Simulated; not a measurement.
Ideal-gas functions of `N=C1S[SiH]1Cl` at 800 K and 1 bar, from a frequency run at PBE0-D4/def2-TZVP.

Molar mass 123.64 g/mol, point group C1 (symmetry number 1), electronic degeneracy 1, moments of inertia 109.332, 312.353, 375.342 u Å². Harmonic wavenumbers (cm⁻¹, unscaled): 121, 175, 341, 421, 443, 541, 585, 675, 713, 799, 828, 1167, 1749, 2273, 3482.

Use S(trans) = R[1.5 ln M + 2.5 ln T − 1.1517]; rotational temperatures θ = 24.2544 K / I; S(rot) = R[ln(√π/σ · √(T³/θAθBθC)) + 1.5]; for each mode x = 1.438777 ν̃/T, S = R[x/(eˣ − 1) − ln(1 − e⁻ˣ)] and H = RT x/(eˣ − 1); 1 cm⁻¹ = 0.0119627 kJ/mol; R = 8.31446 J/(mol·K).

By hand: the entropy, in J/(mol·K).

Translation 189.5. Rotation: θ = 0.2218, 0.0777, 0.0646 K, giving 128.9. Vibration, mode by mode: 21.01, 17.96, 12.51, 10.82, 10.42, 8.86, 8.27, 7.19, 6.79, 5.98, 5.73, 3.53, 1.54, 0.72, 0.12, in all 121.5. Electronic 0.0. Sum 439.9 J/(mol·K).

By hand: H − E and G − E in kJ/mol, counted from the electronic energy.

Zero-point energy ½ × 14313 × 0.0119627 = 85.6; thermal vibration 48.9; translation, rotation and pV give 4 RT = 26.6. H − E = 161.1 kJ/mol, and G − E = 161.1 − 800 × 439.9/1000 = -190.8 kJ/mol.

Vibration gives 28 % of the entropy, 21.0 J/(mol·K) of it from the mode under 150 cm⁻¹: soft modes count most, and the harmonic formula is weakest for them. The sum counts one conformer and one mirror image; others add a mixing term.

Wall times of runs on this molecule (7 atoms): PBE0-D4/def2-TZVP relaxation, 37 s; PBE0-D4/def2-TZVP vibrational analysis, 1.7 min. They ran on 2 threads of Intel Xeon 6975P-C. The hosts were shared, and the program was a development build.
